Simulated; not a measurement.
Computed with an electronic-structure code on PBE0-D4/def2-TZVP structures; ΔE is electronic, products minus reactants. CBS: MP2 limit from def2 TZ/QZ plus the TZ coupled-cluster correction, frozen cores. This one scheme is used for every species. Functionals use def2-TZVPP. For Ge outer-core shells are correlated without core-valence functions, which leaves a few kJ/mol of doubt a bond. Scalar relativity is left out up to krypton. One conformer a species, not always the lowest.

Reaction (formal hydrolysis of a Ge–C bond): `C#[C][Ge]([CH3])([F])[F]` + H₂O → `[CH3][Ge]([OH])([F])[F]` + `C#C`

`C#[C][Ge]([CH3])([F])[F]`:

```xyz
10

C    -2.552    0.983    0.130
C    -1.363    0.808    0.209
Ge    0.487    0.459    0.293
C     1.105   -1.202   -0.438
F     0.960    0.582    1.947
F     1.295    1.774   -0.478
H    -3.603    1.148    0.066
H     0.625   -2.032    0.081
H     0.860   -1.250   -1.499
H     2.185   -1.269   -0.311
```

H₂O:

Cartesian coordinates in Å:
```
O 0.335 0.198 0.022
H 0.113 -0.511 -0.587
H -0.448 0.313 0.565
```

`[CH3][Ge]([OH])([F])[F]`:

```xyz
9

C     0.008    0.999    0.911
Ge    0.191   -0.305   -0.473
O    -1.036   -1.547   -0.386
F     0.137    0.401   -2.048
F     1.739   -1.070   -0.451
H     0.089    0.510    1.882
H    -0.965    1.482    0.827
H     0.795    1.745    0.811
H    -0.958   -2.214   -1.073
```

`C#C`:

Cartesian coordinates in Å:
```
C -0.333 0.134 0.479
C 0.333 -0.134 -0.479
H -0.926 0.374 1.330
H 0.926 -0.374 -1.330
```

Problem. Is it downhill or uphill in electronic energy at CCSD(T)/CBS, and by how much? (An estimate is asked.)

Solution. The calculation gave: Downhill: ΔE = -30.8 kJ/mol.

Problem. What do these levels give: ωB97X-V, PBE-QIDH, r2SCANh, r2SCAN0, HF/def2-QZVPP, SCS-MP2/def2-QZVPP? (Estimate.)

Solution. The calculation gave: ωB97X-V -37.2, PBE-QIDH -31.3, r2SCANh -36.6, r2SCAN0 -36.1, HF/def2-QZVPP -43.2, SCS-MP2/def2-QZVPP -31.5 kJ/mol.

Largest T1 diagnostic among the species: 0.013.

At CCSD(T), def2-SVP lies −8.8 kJ/mol from the extrapolated value and def2-TZVPP +0.5 kJ/mol. In def2-TZVPP, CCSD(T) changes the Hartree–Fock value by +12.4 kJ/mol (the triples alone add +1.6 kJ/mol) and MP2 changes it by +14.2 kJ/mol. Leaving LDA and LC-ωPBE aside and taking each functional with its dispersion term where it has one, the values, not all of them listed here, spread over 10.0 kJ/mol, from CAM-B3LYP-D4 to revPBE-D4.

Wall-clock times of runs on species here (3 to 10 atoms): revPBE-D4/def2-TZVPP single point (4 runs), 0.2 to 1.9 s each on 2 to 4 threads; PBE0-D4/def2-TZVPP single point (4 runs), 0.2 to 3.1 s each on 2 to 4 threads; LC-wPBE/def2-TZVPP single point, 2.6 s on 4 threads; CCSD(T)/def2-SVP single point (4 runs), 0.15 to 13 s each on 2 to 4 threads; MP2/def2-QZVPP single point (2 runs), 16 to 23 s each on 4 threads; CCSD(T)/def2-TZVPP single point (4 runs), 0.3 s to 5 min each on 2 to 4 threads. The processor was Arm Neoverse V2 (where recorded). Some hosts were shared with other jobs. The program was a development build.
